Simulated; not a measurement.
S4+, configuration [He] 2s2 2p5.75 3s2 3d0.25 (fractional occupations, a model configuration). Method: scalar-relativistic Kohn-Sham, BLYP, spin-polarised, spherical densities, point nucleus; open shells are filled with parallel spins first; computed with a radial shooting solver on a logarithmic mesh with Libxc functionals.

Unscreened Slater integrals over Kohn-Sham orbitals (cm^-1). They are taken over the spin-up orbitals. Empty in this configuration: 3p.

\begin{tabular}{lr}
integral & value \\ \hline
F0(3d,3d) & 114910 \\
F2(3d,3d) & 57603 \\
F4(3d,3d) & 36863 \\
F0(3d,3s) & 124240 \\
G2(3d,3s) & 58547 \\
F0(3d,2p) & 152200 \\
F2(3d,2p) & 26399 \\
G1(3d,2p) & 17578 \\
G3(3d,2p) & 9908.0 \\
F0(3d,2s) & 151970 \\
G2(3d,2s) & 14559 \\
F0(3d,3p) & 120500 \\
F2(3d,3p) & 60389 \\
G1(3d,3p) & 75114 \\
G3(3d,3p) & 46532 \\
F0(3s,3s) & 136560 \\
F0(3s,2p) & 180280 \\
G1(3s,2p) & 15281 \\
F0(3s,2s) & 178350 \\
G0(3s,2s) & 12176 \\
F0(3s,3p) & 131840 \\
G1(3s,3p) & 88418 \\
F0(2p,2p) & 462440 \\
F2(2p,2p) & 214410 \\
F0(2p,2s) & 436400 \\
G1(2p,2s) & 258100 \\
F0(2p,3p) & 172070 \\
F2(2p,3p) & 33719 \\
G0(2p,3p) & 14072 \\
G2(2p,3p) & 14241 \\
F0(2s,2s) & 419210 \\
F0(2s,3p) & 169540 \\
G1(2s,3p) & 10869 \\
F0(3p,3p) & 127650 \\
F2(3p,3p) & 65312 \\
\end{tabular}

Derived for the open shells (J is the average intra-shell exchange parameter used in DFT+U). 2p: J = F2/5 = 42880 cm^-1. 3d: Racah B = F2/49 - 5 F4/441 = 757.6 cm^-1, C = 35 F4/441 = 2926 cm^-1, C/B = 3.86, F4/F2 = 0.640, J = (F2 + F4)/14 = 6748 cm^-1.

Timing: the run behind this took 0.18 s on one thread of Arm Neoverse N1. The host was shared with other jobs, which can slow a run.
